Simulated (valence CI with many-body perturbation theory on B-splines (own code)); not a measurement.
# Th⁵⁶⁺: electric-dipole lines

Method: valence CI with perturbative core correlation (CI+MBPT): six valence electrons over a frozen Dirac-Fock core [Ar] 3d10, radial functions for each j: 9 s, 9 p, 8 d, 6 f, 3 g, 1 h, with the one-electron correlation potential Σ1 (screened to all orders), the two-electron term Σ2, the three-electron term Σ3, Breit, model QED; selected single and double excitations, second order for the rest, scaled by the run's own slope (own B-spline code, finite nucleus).

No measured spectrum was set against this ion. As an estimate, large intervals hold to a few tenths of a per cent, small ones and those within an open d or f shell to about a per cent. Among the levels kept, up to 620 cm⁻¹ of a level comes from second order outside the variational space, and about a tenth of that is noise between levels of different J, which matters for small intervals.

Lines 51 to 100 of 160 in falling wavelength, among levels below 552.48 eV, chosen from the strongest by gf and those to the six lowest levels. Wavelengths and rates use the calculated energies. Electric multipoles are in the length gauge with retardation, E1 and E2 with the static RPA response of the core. Weak lines are less certain than strong ones. Lines between different terms over intervals too small for the method are left out, as are lines whose strength nearly cancels. The highest levels of a list are the least certain.

Levels are named by their leading jj configuration (3d3/2^4 stands for four electrons in 3d with j = 3/2), which in mixed levels can hold well under half, so a name can repeat and another be missing. Letters in brackets count levels of one name in rising energy.

| λ vac (nm) | Upper | Lower | A (s⁻¹) | log gf | Branch % |
| --- | --- | --- | --- | --- | --- |
| 8.480 | (4s^2 4p1/2^2 4d3/2^2) J=0 | (4s^2 4p1/2^2 4p3/2 4d5/2) J=1 | 4.14e+07 | -4.35 | 0.0 |
| 8.368 | (4s 4p1/2^2 4p3/2^3) J=2 | (4s^2 4p1/2 4p3/2^3) J=1 | 2.54e+10 | -0.88 | 1.6 |
| 8.114 | (4s^2 4p1/2^2 4d3/2^2) J=2 | (4s^2 4p1/2^2 4p3/2 4d5/2) J=2 | 3.71e+07 | -3.74 | 0.0 |
| 7.794 | (4s 4p1/2^2 4p3/2^3) J=1 | (4s^2 4p1/2 4p3/2^3) J=2 | 6.33e+10 | -0.76 | 2.2 |
| 7.525 | (4s 4p1/2^2 4p3/2^3) J=1 | (4s^2 4p1/2 4p3/2^3) J=1 | 1.34e+10 | -1.47 | 0.5 |
| 6.191 | (4s^2 4p1/2 4p3/2^2 4d3/2) J=2 [a] | (4s^2 4p1/2 4p3/2^3) J=2 | 6.60e+09 | -1.72 | 38.8 |
| 6.187 | (4s^2 4p1/2 4p3/2^2 4d3/2) J=1 [a] | (4s^2 4p1/2 4p3/2^3) J=2 | 2.26e+10 | -1.41 | 8.5 |
| 6.166 | (4s^2 4p1/2^2 4d3/2 4d5/2) J=3 | (4s^2 4p1/2^2 4p3/2 4d5/2) J=3 | 7.62e+09 | -1.52 | 1.7 |
| 6.162 | (4s^2 4p1/2^2 4d3/2 4d5/2) J=2 | (4s^2 4p1/2^2 4p3/2 4d5/2) J=1 | 1.04e+10 | -1.53 | 1.8 |
| 6.061 | (4s^2 4p1/2^2 4d3/2 4d5/2) J=1 | (4s^2 4p1/2^2 4p3/2 4d5/2) J=1 | 7.14e+09 | -1.93 | 1.1 |
| 6.056 | (4s^2 4p1/2^2 4d3/2 4d5/2) J=4 | (4s^2 4p1/2^2 4p3/2 4d5/2) J=3 | 4.44e+09 | -1.66 | 1.8 |
| 6.043 | (4s^2 4p1/2^2 4p3/2 4d3/2) J=1 | (4s^2 4p1/2^2 4p3/2^2) J=0 | 1.58e+10 | -1.59 | 26.5 |
| 6.035 | (4s^2 4p1/2 4p3/2^2 4d3/2) J=3 [a] | (4s^2 4p1/2 4p3/2^3) J=2 | 7.92e+09 | -1.52 | 10.2 |
| 6.019 | (4s^2 4p1/2 4p3/2^2 4d3/2) J=2 [a] | (4s^2 4p1/2 4p3/2^3) J=1 | 1.80e+09 | -2.31 | 10.6 |
| 6.016 | (4s^2 4p1/2 4p3/2^2 4d3/2) J=1 [a] | (4s^2 4p1/2 4p3/2^3) J=1 | 6.61e+09 | -1.97 | 2.5 |
| 6.004 | (4s^2 4p1/2^2 4d3/2 4d5/2) J=2 | (4s^2 4p1/2^2 4p3/2 4d5/2) J=3 | 1.41e+10 | -1.42 | 2.5 |
| 5.991 | (4s^2 4p1/2 4p3/2^2 4d3/2) J=0 | (4s^2 4p1/2 4p3/2^3) J=1 | 4.77e+10 | -1.59 | 99.7 |
| 5.882 | (4s^2 4p1/2^2 4d3/2^2) J=2 | (4s^2 4p1/2^2 4p3/2 4d3/2) J=3 | 2.12e+10 | -1.26 | 28.5 |
| 5.869 | (4s^2 4p1/2^2 4d3/2^2) J=2 | (4s^2 4p1/2^2 4p3/2 4d3/2) J=1 | 2.59e+10 | -1.17 | 34.8 |
| 5.847 | (4s^2 4p1/2^2 4p3/2 4d3/2) J=2 | (4s^2 4p1/2^2 4p3/2^2) J=2 | 2.55e+10 | -1.18 | 100.0 |
| 5.775 | (4s^2 4p1/2^2 4d3/2 4d5/2) J=3 | (4s^2 4p1/2^2 4p3/2 4d5/2) J=2 | 1.90e+10 | -1.18 | 4.2 |
| 5.734 | (4s^2 4p1/2^2 4d3/2^2) J=2 | (4s^2 4p1/2^2 4p3/2 4d3/2) J=2 | 2.70e+10 | -1.18 | 36.3 |
| 5.714 | (4s^2 4p1/2^2 4p3/2 4d3/2) J=1 | (4s^2 4p1/2^2 4p3/2^2) J=2 | 4.39e+10 | -1.19 | 73.6 |
| 5.701 | (4s^2 4p1/2^2 4p3/2 4d3/2) J=3 | (4s^2 4p1/2^2 4p3/2^2) J=2 | 4.93e+09 | -1.77 | 100.0 |
| 5.686 | (4s^2 4p1/2 4p3/2^2 4d3/2) J=2 [b] | (4s^2 4p1/2 4p3/2^3) J=2 | 7.36e+09 | -1.75 | 2.4 |
| 5.636 | (4s^2 4p1/2^2 4d3/2 4d5/2) J=3 | (4s^2 4p1/2^2 4p3/2 4d5/2) J=4 | 1.60e+10 | -1.27 | 3.6 |
| 5.633 | (4s^2 4p1/2^2 4d3/2 4d5/2) J=2 | (4s^2 4p1/2^2 4p3/2 4d5/2) J=2 | 5.72e+08 | -2.87 | 0.1 |
| 5.549 | (4s^2 4p1/2^2 4d3/2 4d5/2) J=1 | (4s^2 4p1/2^2 4p3/2 4d5/2) J=2 | 3.06e+10 | -1.37 | 4.5 |
| 5.546 | (4s^2 4p1/2^2 4d3/2^2) J=0 | (4s^2 4p1/2^2 4p3/2 4d3/2) J=1 | 9.70e+10 | -1.35 | 100.0 |
| 5.545 | (4s^2 4p1/2^2 4d3/2 4d5/2) J=4 | (4s^2 4p1/2^2 4p3/2 4d5/2) J=4 | 4.28e+10 | -0.75 | 17.1 |
| 5.541 | (4s^2 4p1/2 4p3/2^2 4d3/2) J=2 [b] | (4s^2 4p1/2 4p3/2^3) J=1 | 1.53e+09 | -2.45 | 0.5 |
| 5.494 | (4s^2 4p1/2^2 4p3/2 4f5/2) J=2 | (4s^2 4p1/2^2 4p3/2 4d5/2) J=1 | 1.98e+09 | -2.35 | 0.3 |
| 5.478 | (4s^2 4p1/2^2 4p3/2 4f5/2) J=3 | (4s^2 4p1/2^2 4p3/2 4d5/2) J=3 | 1.02e+10 | -1.49 | 1.5 |
| 5.436 | (4s^2 4p1/2^2 4p3/2 4f5/2) J=1 | (4s^2 4p1/2^2 4p3/2 4d5/2) J=1 | 6.95e+09 | -2.03 | 1.3 |
| 5.412 | (4s^2 4p1/2 4p3/2^2 4d3/2) J=3 [b] | (4s^2 4p1/2 4p3/2^3) J=2 | 1.42e+09 | -2.36 | 0.0 |
| 5.369 | (4s^2 4p1/2^2 4p3/2 4f5/2) J=2 | (4s^2 4p1/2^2 4p3/2 4d5/2) J=3 | 8.57e+09 | -1.73 | 1.4 |
| 5.367 | (4s^2 4p1/2 4p3/2^2 4d3/2) J=2 [c] | (4s^2 4p1/2 4p3/2^3) J=2 | 1.22e+09 | -2.58 | 0.0 |
| 5.321 | (4s^2 4p1/2 4p3/2^2 4d3/2) J=1 [b] | (4s^2 4p1/2 4p3/2^3) J=2 | 9.98e+09 | -1.90 | 0.1 |
| 5.252 | (4s^2 4p1/2^2 4p3/2 4f5/2) J=4 | (4s^2 4p1/2^2 4p3/2 4d5/2) J=3 | 7.43e+09 | -1.56 | 0.8 |
| 5.237 | (4s^2 4p1/2 4p3/2^2 4d3/2) J=2 [c] | (4s^2 4p1/2 4p3/2^3) J=1 | 5.41e+08 | -2.95 | 0.0 |
| 5.194 | (4s^2 4p1/2 4p3/2^2 4d3/2) J=1 [b] | (4s^2 4p1/2 4p3/2^3) J=1 | 3.82e+09 | -2.33 | 0.0 |
| 5.168 | (4s^2 4p1/2^2 4p3/2 4f5/2) J=3 | (4s^2 4p1/2^2 4p3/2 4d5/2) J=2 | 1.61e+09 | -2.35 | 0.2 |
| 5.115 | (4s^2 4p1/2 4p3/2^2 4d3/2) J=1 [c] | (4s^2 4p1/2 4p3/2^3) J=2 | 1.12e+08 | -3.88 | 0.0 |
| 5.070 | (4s^2 4p1/2^2 4p3/2 4f5/2) J=2 | (4s^2 4p1/2^2 4p3/2 4d5/2) J=2 | 5.45e+09 | -1.98 | 0.9 |
| 5.056 | (4s^2 4p1/2^2 4p3/2 4f5/2) J=3 | (4s^2 4p1/2^2 4p3/2 4d5/2) J=4 | 2.12e+08 | -3.24 | 0.0 |
| 5.020 | (4s^2 4p1/2^2 4p3/2 4f5/2) J=1 | (4s^2 4p1/2^2 4p3/2 4d5/2) J=2 | 6.26e+09 | -2.15 | 1.2 |
| 5.010 | (4s^2 4p1/2^2 4p3/2 4f7/2) J=3 | (4s^2 4p1/2^2 4p3/2 4d5/2) J=3 | 4.61e+10 | -0.92 | 12.8 |
| 5.004 | (4s^2 4p1/2^2 4p3/2 4f7/2) J=4 | (4s^2 4p1/2^2 4p3/2 4d5/2) J=3 | 1.51e+10 | -1.29 | 3.1 |
| 4.998 | (4s^2 4p1/2 4p3/2^2 4d3/2) J=1 [c] | (4s^2 4p1/2 4p3/2^3) J=1 | 1.34e+09 | -2.82 | 0.0 |
| 4.940 | (4s^2 4p1/2^2 4p3/2 4f7/2) J=2 | (4s^2 4p1/2^2 4p3/2 4d5/2) J=1 | 9.33e+10 | -0.77 | 22.2 |

The run behind this needed 15 min of wall time on one thread of Intel Xeon at 2.3 GHz. The host was shared with other jobs, which can slow a run.
